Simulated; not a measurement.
B3LYP has the VWN-RPA correlation part, as in Gaussian. 

Si29H35 (one dangling bond) (charge 0, multiplicity 2)

These are the program with B3LYP-D3(BJ)/def2-SVP // PBE-D3(BJ)/def2-SVP values and carry that method's errors.

The highest occupied spin orbital is -5.65 eV and the dipole moment is 0.05 D. The total energy is -8414.8721 Ha and the cost comes out as about 20 core-minutes (a rough figure).

Bond lengths (Å): Si1–Si2 2.347, Si1–Si6 2.367, Si1–H30 1.510, Si1–H31 1.503, Si2–Si3 2.347, Si2–Si29 2.343, Si3–Si4 2.367, Si3–H32 1.510, Si3–H33 1.503, Si4–Si5 2.360, Si4–Si21 2.359, Si4–H34 1.514, Si5–Si6 2.360, Si5–H35 1.511, Si5–H36 1.504, Si6–Si7 2.359, Si6–H37 1.514, Si7–Si8 2.359, Si7–Si24 2.360, Si7–Si28 2.353, Si8–Si9 2.360, Si8–Si13 2.360, Si8–H38 1.512, Si9–Si10 2.360, Si9–H39 1.504, Si9–H40 1.511, Si10–Si11 2.360, Si10–Si29 2.359, Si10–H41 1.512, Si11–Si12 2.360, Si11–H42 1.511, Si11–H43 1.504, Si12–Si13 2.361, Si12–Si14 2.359, Si12–H44 1.512, Si13–H45 1.511, Si13–H46 1.504, Si14–Si15 2.359, Si14–Si26 2.359, Si14–Si28 2.356, Si15–Si16 2.360, Si15–Si20 2.361, Si15–H47 1.512, Si16–Si17 2.360, Si16–H48 1.504, Si16–H49 1.511, Si17–Si18 2.360, Si17–Si29 2.359, Si17–H50 1.512, Si18–Si19 2.360, Si18–H51 1.504, Si18–H52 1.511, Si19–Si20 2.360, Si19–Si21 2.359, Si19–H53 1.512, Si20–H54 1.511, Si20–H55 1.504, Si21–Si22 2.360, Si21–Si28 2.353, Si22–Si23 2.360, Si22–Si27 2.360, Si22–H56 1.512, Si23–Si24 2.360, Si23–H57 1.504, Si23–H58 1.511, Si24–Si25 2.360, Si24–H59 1.512, Si25–Si26 2.360, Si25–H60 1.504, Si25–H61 1.511, Si26–Si27 2.360, Si26–H62 1.512, Si27–H63 1.504, Si27–H64 1.511, Si28–Si29 2.362. Bond angles (°): Si2–Si1–Si6 107.7, Si2–Si1–H30 107.6, Si2–Si1–H31 113.2, Si6–Si1–H30 107.5, Si6–Si1–H31 112.4, H30–Si1–H31 108.2, Si1–Si2–Si3 104.4, Si1–Si2–Si29 114.3, Si3–Si2–Si29 114.3, Si2–Si3–Si4 107.7, Si2–Si3–H32 107.6, Si2–Si3–H33 113.2, Si4–Si3–H32 107.5, Si4–Si3–H33 112.4, H32–Si3–H33 108.2, Si3–Si4–Si5 102.7, Si3–Si4–Si21 112.0, Si3–Si4–H34 110.6, Si5–Si4–Si21 112.8, Si5–Si4–H34 109.8, Si21–Si4–H34 108.7, Si4–Si5–Si6 109.6, Si4–Si5–H35 107.4, Si4–Si5–H36 112.2, Si6–Si5–H35 107.4, Si6–Si5–H36 112.2, H35–Si5–H36 107.8, Si1–Si6–Si5 102.7, Si1–Si6–Si7 112.1, Si1–Si6–H37 110.6, Si5–Si6–Si7 112.8, Si5–Si6–H37 109.8, Si7–Si6–H37 108.7, Si6–Si7–Si8 109.5, Si6–Si7–Si24 109.0, Si6–Si7–Si28 110.0, Si8–Si7–Si24 109.4, Si8–Si7–Si28 109.5, Si24–Si7–Si28 109.3, Si7–Si8–Si9 112.7, Si7–Si8–Si13 112.5, Si7–Si8–H38 108.8, Si9–Si8–Si13 103.2, Si9–Si8–H38 109.8, Si13–Si8–H38 109.8, Si8–Si9–Si10 109.0, Si8–Si9–H39 112.6, Si8–Si9–H40 107.3, Si10–Si9–H39 112.5, Si10–Si9–H40 107.3, H39–Si9–H40 107.9, Si9–Si10–Si11 103.2, Si9–Si10–Si29 112.7, Si9–Si10–H41 109.9, Si11–Si10–Si29 112.5, Si11–Si10–H41 109.7, Si29–Si10–H41 108.9, Si10–Si11–Si12 109.2, Si10–Si11–H42 107.2, Si10–Si11–H43 112.4, Si12–Si11–H42 107.3, Si12–Si11–H43 112.5, H42–Si11–H43 107.8, Si11–Si12–Si13 103.0, Si11–Si12–Si14 112.7, Si11–Si12–H44 109.8, Si13–Si12–Si14 112.7, Si13–Si12–H44 109.8, Si14–Si12–H44 108.8, Si8–Si13–Si12 109.1, Si8–Si13–H45 107.4, Si8–Si13–H46 112.4, Si12–Si13–H45 107.3, Si12–Si13–H46 112.5, H45–Si13–H46 107.8, Si12–Si14–Si15 109.6, Si12–Si14–Si26 109.5, Si12–Si14–Si28 109.3, Si15–Si14–Si26 109.5, Si15–Si14–Si28 109.3, Si26–Si14–Si28 109.6, Si14–Si15–Si16 112.6, Si14–Si15–Si20 112.7, Si14–Si15–H47 108.8, Si16–Si15–Si20 103.0, Si16–Si15–H47 109.7, Si20–Si15–H47 109.8, Si15–Si16–Si17 109.2, Si15–Si16–H48 112.5, Si15–Si16–H49 107.3, Si17–Si16–H48 112.5, Si17–Si16–H49 107.2, H48–Si16–H49 107.8, Si16–Si17–Si18 103.2, Si16–Si17–Si29 112.5, Si16–Si17–H50 109.7, Si18–Si17–Si29 112.7, Si18–Si17–H50 109.9, Si29–Si17–H50 108.8, Si17–Si18–Si19 109.0, Si17–Si18–H51 112.5, Si17–Si18–H52 107.3, Si19–Si18–H51 112.6, Si19–Si18–H52 107.3, H51–Si18–H52 107.9, Si18–Si19–Si20 103.2, Si18–Si19–Si21 112.7, Si18–Si19–H53 109.8, Si20–Si19–Si21 112.5, Si20–Si19–H53 109.8, Si21–Si19–H53 108.8, Si15–Si20–Si19 109.1, Si15–Si20–H54 107.3, Si15–Si20–H55 112.5, Si19–Si20–H54 107.4, Si19–Si20–H55 112.4, H54–Si20–H55 107.8, Si4–Si21–Si19 109.5, Si4–Si21–Si22 109.0, Si4–Si21–Si28 110.0, Si19–Si21–Si22 109.4, Si19–Si21–Si28 109.5, Si22–Si21–Si28 109.3, Si21–Si22–Si23 112.5, Si21–Si22–Si27 112.9, Si21–Si22–H56 108.6, Si23–Si22–Si27 103.1, Si23–Si22–H56 109.8, Si27–Si22–H56 109.8, Si22–Si23–Si24 109.1, Si22–Si23–H57 112.5, Si22–Si23–H58 107.3, Si24–Si23–H57 112.5, Si24–Si23–H58 107.3, H57–Si23–H58 107.9, Si7–Si24–Si23 112.5, Si7–Si24–Si25 112.9, Si7–Si24–H59 108.6, Si23–Si24–Si25 103.1, Si23–Si24–H59 109.7, Si25–Si24–H59 109.8, Si24–Si25–Si26 109.0, Si24–Si25–H60 112.5, Si24–Si25–H61 107.3, Si26–Si25–H60 112.5, Si26–Si25–H61 107.4, H60–Si25–H61 107.9, Si14–Si26–Si25 112.6, Si14–Si26–Si27 112.5, Si14–Si26–H62 108.9, Si25–Si26–Si27 103.2, Si25–Si26–H62 109.8, Si27–Si26–H62 109.8, Si22–Si27–Si26 109.0, Si22–Si27–H63 112.6, Si22–Si27–H64 107.3, Si26–Si27–H63 112.5, Si26–Si27–H64 107.4, H63–Si27–H64 107.9, Si7–Si28–Si14 109.5, Si7–Si28–Si21 109.5, Si7–Si28–Si29 109.4, Si14–Si28–Si21 109.5, Si14–Si28–Si29 109.5, Si21–Si28–Si29 109.4, Si2–Si29–Si10 110.4, Si2–Si29–Si17 110.4, Si2–Si29–Si28 107.5, Si10–Si29–Si17 109.7, Si10–Si29–Si28 109.4, Si17–Si29–Si28 109.4.
Charge 0, spin multiplicity 2.
